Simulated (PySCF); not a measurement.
Someone meant to run MP2/STO-3G (PySCF) on C₆H₁₃O₂ (SMILES CCCCOC(C)=[OH+]), charge +1, singlet, at a GFN2-xTB geometry.

Here is a job for PySCF.
```python
from pyscf import gto, scf, mp

mol = gto.Mole()
mol.atom = '''
C     3.60982815   -0.86014766   -0.33582929
C     2.62378282    0.28134250   -0.12117257
C     1.19128414   -0.17631268   -0.39983467
C     0.20839190    0.97341588   -0.19040437
O    -1.13149634    0.56428335   -0.55335554
C    -1.92376819    0.01431606    0.25389344
C    -3.25212458   -0.39292808   -0.24376850
O    -1.56669686   -0.17173421    1.48709754
H     3.56559495   -1.21967141   -1.36053008
H     4.62157606   -0.51956480   -0.13755510
H     3.39235677   -1.69009826    0.33179274
H     2.69862045    0.63977447    0.90673368
H     2.87629309    1.10894852   -0.78500294
H     0.93886889   -1.00237826    0.26855994
H     1.11552373   -0.53032997   -1.42914814
H     0.43346446    1.79831822   -0.86846136
H     0.22362996    1.31808493    0.84592229
H     0.22362996    1.31808493    0.84592229
H    -3.39878696   -1.46625400   -0.10696632
H    -3.35469819   -0.15183301   -1.29897112
H    -4.04118603    0.11410028    0.31533786
H    -2.23007678   -0.57760566    2.07104805
'''
mol.basis = 'sto-3g'
mol.charge = 1
mol.spin = 0
mol.verbose = 3
mol.build()

mf = scf.RHF(mol)
mf.kernel()

pt = mp.MP2(mf)
pt.kernel()
print('E(MP2) = %.10f' % pt.e_tot)
```

The log (banner, timings and long lists left out):

```
Traceback (most recent call last):
  File "input.py", line 32, in <module>
  File "site-packages/pyscf/gto/mole.py", line 2604, in build
  File "site-packages/pyscf/gto/mole.py", line 2392, in nelec
RuntimeError: Electron number 65 and spin 0 are not consistent
Note mol.spin = 2S = Nalpha - Nbeta, not 2S+1
```

Find the mistake and give the fix.

The line of atom 17 was pasted twice. The run stops with an error: `RuntimeError: Electron number 65 and spin 0 are not consistent`. Mend: delete the second copy.
```diff
 mol.atom = '''
-C     3.60982815   -0.86014766   -0.33582929
-C     2.62378282    0.28134250   -0.12117257
-C     1.19128414   -0.17631268   -0.39983467
-C     0.20839190    0.97341588   -0.19040437
-O    -1.13149634    0.56428335   -0.55335554
-C    -1.92376819    0.01431606    0.25389344
-C    -3.25212458   -0.39292808   -0.24376850
-O    -1.56669686   -0.17173421    1.48709754
-H     3.56559495   -1.21967141   -1.36053008
-H     4.62157606   -0.51956480   -0.13755510
-H     3.39235677   -1.69009826    0.33179274
-H     2.69862045    0.63977447    0.90673368
-H     2.87629309    1.10894852   -0.78500294
-H     0.93886889   -1.00237826    0.26855994
-H     1.11552373   -0.53032997   -1.42914814
-H     0.43346446    1.79831822   -0.86846136
-H     0.22362996    1.31808493    0.84592229
-H     0.22362996    1.31808493    0.84592229
-H    -3.39878696   -1.46625400   -0.10696632
-H    -3.35469819   -0.15183301   -1.29897112
-H    -4.04118603    0.11410028    0.31533786
-H    -2.23007678   -0.57760566    2.07104805
+    C     3.609828   -0.860148   -0.335829
+    C     2.623783    0.281342   -0.121173
+    C     1.191284   -0.176313   -0.399835
+    C     0.208392    0.973416   -0.190404
+    O    -1.131496    0.564283   -0.553356
+    C    -1.923768    0.014316    0.253893
+    C    -3.252125   -0.392928   -0.243768
+    O    -1.566697   -0.171734    1.487098
+    H     3.565595   -1.219671   -1.360530
+    H     4.621576   -0.519565   -0.137555
+    H     3.392357   -1.690098    0.331793
+    H     2.698620    0.639774    0.906734
+    H     2.876293    1.108949   -0.785003
+    H     0.938869   -1.002378    0.268560
+    H     1.115524   -0.530330   -1.429148
+    H     0.433464    1.798318   -0.868461
+    H     0.223630    1.318085    0.845922
+    H    -3.398787   -1.466254   -0.106966
+    H    -3.354698   -0.151833   -1.298971
+    H    -4.041186    0.114100    0.315338
+    H    -2.230077   -0.577606    2.071048
 '''
```
The mended run converges to -379.95206 Eh.
